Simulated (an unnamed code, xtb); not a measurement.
## Relative energy of two structures of BCuFGeH2In

Structure X is a singlet given by its coordinates and structure Y is a singlet given by its coordinates. Both are isolated molecules in the gas phase, relaxed with B3LYP-D3(BJ)/def2-SVP.

X (Å):

| atom | x (Å) | y (Å) | z (Å) |
| --- | --- | --- | --- |
| B | -1.1521 | -1.6763 | 0.5287 |
| Cu | -2.3831 | -0.2872 | -0.3970 |
| F | -3.2985 | 1.2194 | -1.1817 |
| Ge | 0.0789 | -0.5011 | -0.3911 |
| In | -1.6291 | 2.5886 | -0.7775 |
| H | -1.6590 | -2.6619 | 0.9950 |
| H | -0.4721 | -0.9591 | 1.3812 |

Close contacts (Å): B1–Cu2 2.07, B1–Ge4 1.93, Cu2–F3 1.93, Cu2–Ge4 2.47, Cu2–In5 3.00, F3–In5 2.20, B1–H6 1.20, B1–H7 1.31, Ge4–H7 1.91.

Y (Å):

```xyz
7

B    -0.8787    0.5908   -0.2644
Cu   -0.1537    0.0702    1.7333
F    -2.9412   -1.3371    0.6304
Ge   -1.0725   -1.4560    0.0048
In   -3.0062    0.5095    1.8987
H    -1.7668    1.4370   -0.2445
H     0.1840    0.9972   -0.7048
```

Close contacts (Å): B1–Cu2 2.19, B1–Ge4 2.07, Cu2–Ge4 2.48, Cu2–In5 2.89, F3–Ge4 1.97, F3–In5 2.24, B1–H6 1.23, B1–H7 1.22.

**Question.** Estimate which is lower in electronic energy at CCSD(T)/def2-SVP + ΔMP2/def2-TZVPP, and by roughly how much.

**Answer.** The CCSD(T)/def2-SVP + ΔMP2/def2-TZVPP calculation puts structure X lower, by 9.3 kJ/mol.

The same difference at several levels:

```csv
level,geometry,E(Y) − E(X) (kJ/mol),departure from the last row (kJ/mol),"job, with rough time for the two"
B3LYP-D3(BJ)/def2-SVP,B3LYP-D3(BJ)/def2-SVP,+7.3,−2.0,"optimisation, 99 s"
HF/def2-SVP,B3LYP-D3(BJ)/def2-SVP,+3.2,−6.1,part of the CCSD(T) run
MP2/def2-SVP,B3LYP-D3(BJ)/def2-SVP,+41.1,+31.8,part of the CCSD(T) run
CCSD(T)/def2-SVP,B3LYP-D3(BJ)/def2-SVP,+27.1,+17.8,single point
CCSD(T)/def2-SVP + ΔMP2/def2-TZVPP,B3LYP-D3(BJ)/def2-SVP,+9.3,,"single point, 1.8 min"
```

None of the levels shown reverses the order. The largest departure from CCSD(T)/def2-SVP + ΔMP2/def2-TZVPP is that of MP2/def2-SVP, 31.8 kJ/mol. Levels run at GFN2-xTB geometries aren't shown. The last row adds to CCSD(T) the change of the MP2 difference between the two basis sets, here −17.8 kJ/mol, a large step that makes the value less sure.

With harmonic frequencies from B3LYP-D3(BJ)/def2-SVP (ideal gas, rigid rotor, one conformer each, 298.15 K, 1 atm): on the last row, ΔE + ΔZPE = +10.5 kJ/mol. A mode under 50 cm⁻¹ makes harmonic enthalpies and free energies unreliable, so none is given.

The T1 diagnostic of structure X is large, so the coupled-cluster value is less sure. The correlated steps freeze 20 core orbitals; the filled d shell of Ge and In is correlated; the last core shell of Cu is correlated, in a basis made for valence electrons. Atoms past krypton carry core potentials in the def2 sets and no spin–orbit term is included. Programs: unnamed code; the last row on 2 threads of Intel(R) Xeon(R) 6975P-C (Granite Rapids) on a shared host.

Cost: 14 timed runs behind this (inputs of 7 atoms), on 2 threads of Intel Xeon 6975P-C (Granite Rapids). The machines were shared, so the times are rough. The unnamed code was a development build.
